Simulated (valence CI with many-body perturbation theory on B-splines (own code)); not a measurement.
Results of a calculation; reference values are marked as such.
# Basis-set convergence for Hs4+

Method: configuration interaction combined with many-body perturbation theory (CI+MBPT): four valence electrons over a frozen Dirac-Fock core [Rn] 5f14, a basis of 7 s, 7 p, 8 d, 6 f, 4 g, 1 h functions for each j, with the one-electron correlation potential Σ1, the two-electron term Σ2, the three-electron term Σ3, Breit, model QED; selected CI, second order for the rest, scaled by the run's own slope (own B-spline code, finite nucleus).

No measured spectrum was set against this ion. As an estimate, terms of the open shell hold to 2 to 4 % of their energy, and close levels can change places; different configurations can be misplaced against each other by 1,000 to 8,000 cm⁻¹. Only levels of the ground parity were solved; by the run's estimate the other parity begins above the list, which can be wrong where configurations are misplaced.

The reference run has the lowest level (6d3/2^4) J=0 and an ionisation energy of 51.6505 eV. Its largest variational space holds 20000 state functions.

Levels are named by their leading jj configuration (3d3/2^4 stands for four electrons in 3d with j = 3/2), which in mixed levels can hold well under half, so a name can repeat and another be missing. Letters in brackets count levels of one name in rising energy.

Changed runs:
A. basis 6 s, 6 p, 5 d, 5 f, 1 g
B. basis 5 s, 5 p, 4 d, 4 f

Excitation energies of the reference run in cm⁻¹, and shifts in cm⁻¹:

| Level | Reference | A | B |
| --- | --- | --- | --- |
| (6d3/2^3 6d5/2) J=1 | 12778 | -142 | -236 |
| (6d3/2^3 6d5/2) J=2 | 20063 | -130 | -9.0 |
| (6d3/2^3 6d5/2) J=4 | 22893 | +42 | +627 |
| (6d3/2^3 6d5/2) J=3 | 23729 | -71 | +262 |
| (6d3/2^3 7s) J=1 | 26863 | -283 | -400 |
| (6d3/2^3 7s) J=2 | 29822 | -238 | -232 |
| (6d3/2^2 6d5/2^2) J=0 | 31748 | -182 | -283 |
| (6d3/2^2 6d5/2^2) J=2 [a] | 33947 | -99 | +282 |
| (6d3/2^2 6d5/2^2) J=4 [a] | 35383 | -73 | +460 |
| (6d3/2^2 6d5/2^2) J=3 [a] | 36324 | -79 | +511 |
| (6d3/2^2 6d5/2^2) J=1 | 37235 | -194 | -134 |
| (6d3/2^2 6d5/2^2) J=5 | 40533 | +33 | +1080 |
| Ionisation energy (eV) | 51.6505 | -0.0640 | -0.1109 |

Cost: 3 timed runs behind this took 82 s to 2.2 min of wall time each, on one thread of Arm Neoverse V1. The hosts were shared with other jobs, which can slow a run.
